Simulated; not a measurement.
Th IV, 87 electrons, occupied as [Rn] 5f1. All-electron calculation, Dirac Kohn-Sham, PBE, spin-unpolarised, spherical densities, finite nucleus; open shells fill j = l - 1/2 first; Fermi nuclear charge, rms radius 5.7848 fm. Program: a radial shooting solver on a logarithmic mesh with Libxc functionals.

Unscreened Slater integrals over Kohn-Sham orbitals (eV). Large and small components are both included. Empty in this configuration: 5f7/2.

integral          value
F0(5f5/2,5f5/2)  15.831
F2(5f5/2,5f5/2)  7.7512
F4(5f5/2,5f5/2)  4.9904
F0(5f5/2,6p3/2)  13.736
F2(5f5/2,6p3/2)  6.4563
G2(5f5/2,6p3/2)  4.7755
G4(5f5/2,6p3/2)  3.4547
F0(5f5/2,6p1/2)  14.778
G2(5f5/2,6p1/2)  5.8302
F0(5f5/2,6s1/2)  15.719
G3(5f5/2,6s1/2)  5.4337
F0(5f5/2,5f7/2)  15.648
F2(5f5/2,5f7/2)  7.6554
F4(5f5/2,5f7/2)  4.9261
G2(5f5/2,5f7/2)  7.6492
G4(5f5/2,5f7/2)  4.9229
G6(5f5/2,5f7/2)  3.5849
F0(6p3/2,6p3/2)  12.668
F2(6p3/2,6p3/2)  6.9688
F0(6p3/2,6p1/2)  13.341
G2(6p3/2,6p1/2)  6.9842
F0(6p3/2,6s1/2)  13.895
G1(6p3/2,6s1/2)  8.3592
F0(6p3/2,5f7/2)  13.629
F2(6p3/2,5f7/2)  6.4681
G2(6p3/2,5f7/2)  4.8739
G4(6p3/2,5f7/2)  3.5118
F0(6p1/2,6p1/2)  14.193
F0(6p1/2,6s1/2)  14.915
G1(6p1/2,6s1/2)  10.241
F0(6p1/2,5f7/2)  14.643
G4(6p1/2,5f7/2)  4.1727
F0(6s1/2,6s1/2)  15.800
F0(6s1/2,5f7/2)  15.555
G3(6s1/2,5f7/2)  5.4380
F0(5f7/2,5f7/2)  15.471
F2(5f7/2,5f7/2)  7.5671
F4(5f7/2,5f7/2)  4.8678
F6(5f7/2,5f7/2)  3.5439

The run behind this took 0.1 s of wall time on one thread (processor not recorded).
